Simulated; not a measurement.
Reactions of `CC1BN1`.

Calculated with an electronic-structure code (gas phase, PBE0-D4/def2-TZVP geometries, no zero-point term in ΔE). CCSD(T)/CBS is the MP2 limit (def2-TZVPP, def2-QZVPP) plus CCSD(T) − MP2 in def2-TZVPP, frozen cores. This one scheme is used for every species. For Ge outer-core shells are correlated without core-valence functions, which leaves a few kJ/mol of doubt a bond. Scalar relativity is left out up to krypton. Each species was taken in one conformer, which may not be the lowest.

(1) Order these by ΔE at CCSD(T)/CBS, lowest first. (Best estimate.)
A. `CC1BN1` → `BNC=C`
B. `CC1BN1` + H₂ → `B1CN1` + CH₄
C. `CC1BN1` → `[BH3-]C#[N+]C`
D. `CC1BN1` → `[BH3-][N+]#CC`
E. `CC1BN1` + `C[NH][GeH3]` → `C[N](C)[GeH3]` + `B1CN1`

Largest T1 diagnostic: 0.014, for `[BH3-]C#[N+]C`.

## Answers

(1) A (-22.8 kcal/mol), B (-14.4 kcal/mol), D (+1.3 kcal/mol), E (+8.0 kcal/mol), C (+11.4 kcal/mol).

Wall-clock times of runs on species here: PBE0-D4/def2-TZVP vibrational analysis (9 runs), 0.15 s to 3.8 min each. They ran on 2 to 4 threads of various AMD EPYC, Arm Neoverse and Intel Xeon processors (where recorded). Some shared hosts; development build.
